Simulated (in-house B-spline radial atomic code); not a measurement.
A run on Co⁻ that did not converge. Method: scalar-relativistic (X2C) wB97X, spin-polarised, spherical fractional occupations, Fermi nucleus of rms radius 3.7875 fm; computed with a B-spline radial code for spherical atoms.

Command:
```bash
python run_scf.py task.json out
```
Settings (nuclear radius in fm, mass in u):
```
Z                27
configuration    [Ar] 3d8 4s2
hamiltonian      x2c
method           wb97x
spin_polarised   True
nucleus          fermi
rms_radius       3.7875
atomic_mass      58.93319
speed_of_light   137.035999084
```

First and last ten iterations of the last attempt (damped for 15 steps, keeping 80 % of the old Fock matrix, then DIIS):
```
 iter        energy (Eh)    residual
    1       -1391.321265    3.35e-01
    2       -1389.715220    3.06e-01
    3       -1391.943488    1.71e-01
    4       -1392.806367    8.08e-02
    5       -1390.781928    1.22e-01
    6       -1392.559403    1.03e-01
    7       -1392.963097    4.41e-02
    8       -1393.074167    1.55e-02
    9       -1390.715998    1.36e-01
   10       -1392.671997    8.64e-02
  111       -1393.117228    4.57e-04
  112       -1393.117221    7.18e-04
  113       -1393.117177    6.22e-04
  114       -1393.117187    3.56e-04
  115       -1393.117184    4.15e-04
  116       -1393.117184    7.06e-04
  117       -1393.117177    7.69e-04
  118       -1393.117168    4.28e-04
  119       -1393.117168    7.95e-04
  120       -1393.117176    5.23e-04
 not converged after 120 iterations
```

The smallest residual met was 3.6e-04; the threshold is about 3e-07. No energy from this run should be used.Radii and densities under X2C are those of the two-component orbitals, without the picture-change correction, which makes inner s shells of heavy atoms about 5 % too small.

The calculation behind this lasted 11 s of wall time on one thread (processor not recorded).
